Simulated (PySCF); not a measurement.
[Ti(OCH3)3(SH)], neutral singlet in the gas phase. 

Cartesian coordinates (Å):
```xyz
18

Ti    -0.3006    -0.6328     0.4990
O     -0.9593     0.0728    -0.9963
C     -1.6636     0.0171    -2.2065
H     -1.3183    -0.8338    -2.8258
H     -1.5093     0.9534    -2.7765
H     -2.7466    -0.1036    -2.0111
O      0.4298    -2.2279     0.2204
C      1.4726    -3.1580     0.3499
H      1.8244    -3.4759    -0.6502
H      1.1097    -4.0505     0.8934
H      2.3252    -2.7247     0.9078
O      0.8281     0.5370     1.2297
C      1.4133     1.8120     1.2295
H      1.0687     2.4076     0.3611
H      2.5158     1.7244     1.1849
H      1.1448     2.3506     2.1587
S     -2.0835    -1.0473     1.9654
H     -2.3057     0.2808     2.1539
```
Charge 0, spin multiplicity 1.

All levels are single points at this geometry (TPSS-D3(BJ)/def2-SVP); Pople sets use spherical d functions. Orbital energies aren't observables, and empty levels follow the basis.

| level | HOMO (eV) | LUMO (eV) | gap (eV) | dipole (D) | vertical IE, Delta-SCF (eV) |
|---|---|---|---|---|---|
| B3LYP-D3(BJ)/def2-TZVP in PySCF | -6.48 | -1.56 | 4.93 | 3.32 | – |
| PBE-D3(BJ)/def2-TZVP in PySCF | -5.50 | -2.22 | 3.28 | 3.36 | – |
| TPSSh-D3(BJ)/def2-TZVP in PySCF | -6.06 | -1.81 | 4.25 | 3.44 | – |
| B3LYP/3-21G in PySCF | -6.25 | -1.21 | 5.05 | 4.81 | – |
| B3LYP/6-311+G** (LANL2DZ on Ti) in PySCF | -6.54 | -1.79 | 4.75 | 3.56 | – |
| HF/6-31G* (LANL2DZ on Ti) in PySCF | -9.59 | 1.29 | 10.88 | 4.06 | 7.93 |
